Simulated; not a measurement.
Values are calculated unless marked as measured or tabulated.
All-electron atom: Tm XIII in [Kr] 4d10 4f9 5s2.

Level of theory: Dirac Kohn-Sham, PBE, spin-unpolarised, spherical densities, point nucleus; open shells fill j = l - 1/2 first (a radial shooting solver on a logarithmic mesh with Libxc functionals).

Energy parts (hartree):
part                       energy
total                 -13537.2603
kinetic                14998.3002
electron-nucleus      -33053.9330
Hartree                 4796.5550
exchange-correlation    -278.1825

Orbitals (lengths in bohr, moments of r in powers of bohr):
orbital,occ.,eigenvalue (hartree),<1/r>
1s1/2,2,-2185.219,79.12
2s1/2,2,-375.8475,19.06
2p1/2,2,-358.6279,19.03
2p3/2,4,-322.6007,16.42
3s1/2,2,-91.36474,6.982
3p1/2,2,-83.79445,6.897
3p3/2,4,-76.18479,6.229
3d3/2,4,-63.28303,6.115
3d5/2,6,-61.62037,5.953
4s1/2,2,-24.95739,2.943
4p1/2,2,-21.90055,2.838
4p3/2,4,-20.14445,2.611
4d3/2,4,-15.09719,2.408
4d5/2,6,-14.76943,2.354
5s1/2,2,-9.32281,1.291
4f5/2,6,-8.52534,1.978
4f7/2,3,-8.46584,1.959
5p1/2,0,-8.27164,1.212
5p3/2,0,-7.87985,1.143
5d3/2,0,-6.23937,1.004
5d5/2,0,-6.17148,0.9904
6s1/2,0,-4.94651,0.7235
5f5/2,0,-4.36569,0.8122
5f7/2,0,-4.35271,0.8095

The highest occupied level is 4f7/2 at -230.37 eV. Summed over all electrons, <r^2> = 13.61 bohr^2, which gives a Langevin (diamagnetic) susceptibility term of -10.8 x 10^-6 cm^3/mol. For comparison, the ionisation energy in NIST's Atomic Spectra Database is 274 eV (theoretical). In exact Kohn-Sham theory the highest level is minus the ionisation energy, but local and semilocal functionals leave it too shallow, through self-interaction and a potential that decays too fast; potentials with the right tail come closer.

Beside tabulated values, note that spin-unpolarised runs miss the spin-polarisation part of the exchange energy of open shells.

Cost: the run behind this took 0.19 s of wall time on one thread (processor not recorded).
